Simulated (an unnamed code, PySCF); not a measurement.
CH₈FN₃Si, SMILES N[Si](N)(N)CF. Atoms are numbered in the order given.

```xyz
14

N     -1.8079     0.0523     0.5218
Si    -0.1602    -0.3464     0.1890
N     -0.0486    -1.1144    -1.3499
N      0.3403    -1.1961     1.6085
C      1.0858     1.0775     0.0008
F      0.9943     1.6277    -1.2744
H     -2.0751     0.4534     1.4133
H     -2.3921     0.3985    -0.2296
H      0.3249    -0.5613    -2.1137
H     -0.7190    -1.8025    -1.6695
H     -0.3056    -1.8620     2.0187
H      1.2919    -1.5392     1.6770
H      2.1242     0.7279     0.1519
H      0.9063     1.8751     0.7433
```

The structure is a stationary point at PBE0-D3(BJ)/def2-SVP. The structure was generated by enumeration, and PubChem lists no compound with its InChIKey, so it may never have been made. Other conformers were not sampled.

Two levels are set side by side: PBE-D3(BJ)/def2-SVP (unnamed code) and PBE0-D3(BJ)/def2-SVP (unnamed code). Each level has its own optimised geometry; the coordinates shown are those of the second. Frequencies come from the Hessian of PySCF at each geometry. Differences are taken from unrounded values.

```tsv
quantity	PBE0-D3(BJ)	PBE-D3(BJ)	PBE-D3(BJ) minus PBE0-D3(BJ)
mean bond length (Å)	1.290	1.301	0.012
bond N1–Si2 (Å)	1.728	1.743	0.016
bond Si2–N3 (Å)	1.724	1.740	0.016
bond Si2–N4 (Å)	1.728	1.743	0.015
bond Si2–C5 (Å)	1.901	1.914	0.013
bond C5–F6 (Å)	1.392	1.408	0.017
bond N1–H7 (Å)	1.013	1.023	0.010
bond N1–H8 (Å)	1.013	1.022	0.009
bond N3–H9 (Å)	1.014	1.024	0.010
bond N3–H10 (Å)	1.012	1.022	0.010
bond N4–H11 (Å)	1.014	1.024	0.010
bond N4–H12 (Å)	1.014	1.023	0.009
bond C5–H13 (Å)	1.106	1.116	0.010
bond C5–H14 (Å)	1.104	1.114	0.009
highest harmonic wavenumber (cm⁻¹)	3721	3590	-131
mean harmonic wavenumber (cm⁻¹)	1335	1291	-44
zero-point energy (kcal/mol)	68.70	66.42	-2.28
```

GGA bonds tend to be longer and softer than those of functionals with exact exchange. Differences between two approximate levels are no errors against the true value.
